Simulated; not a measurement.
Eight cases of atomisation energy with Al to Br (electronic energies, kJ/mol), geometries: B3LYP-D3(BJ)/def2-TZVP. Functionals by the program in def2-TZVPD; columns hold the difference against the high level (AFQMC by cisd_afqmc): A = CCSD(T)/CBS(cc-pV(T+d)Z,cc-pV(Q+d)Z) + [CCSDT(Q) - CCSD(T)]/cc-pV(D+d)Z + core + X2C; B = CCSD(T)/CBS(cc-pV(T+d)Z,cc-pV(Q+d)Z) + [CCSDT(Q) - CCSD(T)]/cc-pV(T+d)Z + core + X2C; C = CCSD(T)/CBS(cc-pVQZ,cc-pV5Z) + [CCSDT(Q) - CCSD(T)]/cc-pVTZ; D = CCSD(T)/CBS(cc-pVTZ,cc-pVQZ) + [CCSDT(Q) - CCSD(T)]/cc-pVDZ; E = CCSD(T)/CBS(cc-pVTZ,cc-pVQZ) + [CCSDT(Q) - CCSD(T)]/cc-pVTZ. The cases were drawn at random from those of this class that have a high level and all functionals, leaving out states under which another spin lies or may lie. Left out are anions, K, Ca, elements past Kr, ionisation of Li, Na and Mg, pi-pi* triplets of linear molecules and other triplets made from a closed-shell parent. Runs that doubt their state, and full CI more than 15 mEh from coupled cluster, are set aside; a case stays where another high level and all functionals remain. AFQMC serves as high level only in triple zeta or larger, with a steady walk, a bar under 0.8 kcal/mol and agreement with other high levels or trials where they ran; where none ran, an unstable determinant or (outside 3d species) a high T1 diagnostic also bars it, so strongly correlated cases are thinned. No case was kept or dropped by the size of a functional's miss. Each difference is the functional minus the high level; affinities count positive where energy is released, gaps as the second state minus the first. Open shells are spin-unrestricted; no spin-orbit coupling. Correlated methods leave the cores frozen (noble-gas shells, and filled d and f shells in the p block). Rows without X2C or -DK are non-relativistic. CBS(X,Y): correlation extrapolated as X^-3, Hartree-Fock from the larger set (Q,5: extrapolated as (X+1)exp(-9√X)). A bracket is a step between two methods taken in the basis named. The functionals are non-relativistic, so their misses hold any scalar relativity. Double hybrids freeze cores in their MP2 part. '+ core + X2C': CCSD(T) terms for core correlation (cc-pwCVTZ, 1s frozen past Ne) and scalar relativity (cc-pVTZ-DK). For partners of very few electrons the exact lower level stands in for a higher one. Spin-orbit terms, left out, reach several kcal/mol for Br and I, and more for heavier atoms.

```
case                                   level   value
-------------------------------------  -----  ------
BP2H4 (SMILES [PH]BP, doublet)             A  1950.7
AlPH6 (SMILES P.[AlH3])                    B  1971.2
CH4BS (SMILES C[B]S, doublet)              A  2403.1
H3BSO2 (SMILES OB(O)S)                     A  2795.0
CH6AlN (SMILES [CH3][AlH][NH2])            A  3046.7
HBOBr (SMILES O[B]Br, doublet)             E  1356.3
GaO2H3 (SMILES [GaH]([OH])[OH])            C  1974.0
GeHF2 (SMILES [GeH]([F])[F], doublet)      D  1232.8
```

Problem. Predict the difference of PBE, wB97M-V, B2PLYP for each case and sum up.

Solution. 
```tsv
case	PBE	wB97M-V	B2PLYP
BP2H4 (SMILES [PH]BP, doublet)	39.5	31.9	-19.9
AlPH6 (SMILES P.[AlH3])	-51.7	10.6	-40.1
CH4BS (SMILES C[B]S, doublet)	50.0	6.5	-29.7
H3BSO2 (SMILES OB(O)S)	39.1	-0.4	-52.4
CH6AlN (SMILES [CH3][AlH][NH2])	-3.1	-0.6	-47.8
HBOBr (SMILES O[B]Br, doublet)	62.2	1.8	-7.9
GaO2H3 (SMILES [GaH]([OH])[OH])	-14.4	-35.3	-56.4
GeHF2 (SMILES [GeH]([F])[F], doublet)	7.3	-30.0	-30.2
```
PBE: mean +16.1, mean absolute 33.4, median absolute 39.3, largest +62.2; wB97M-V: mean -1.9, mean absolute 14.6, median absolute 8.5, largest -35.3; B2PLYP: mean -35.5, mean absolute 35.5, median absolute 35.2, largest -56.4 kJ/mol. PBE lies above in 5 and below in 3 of the eight.
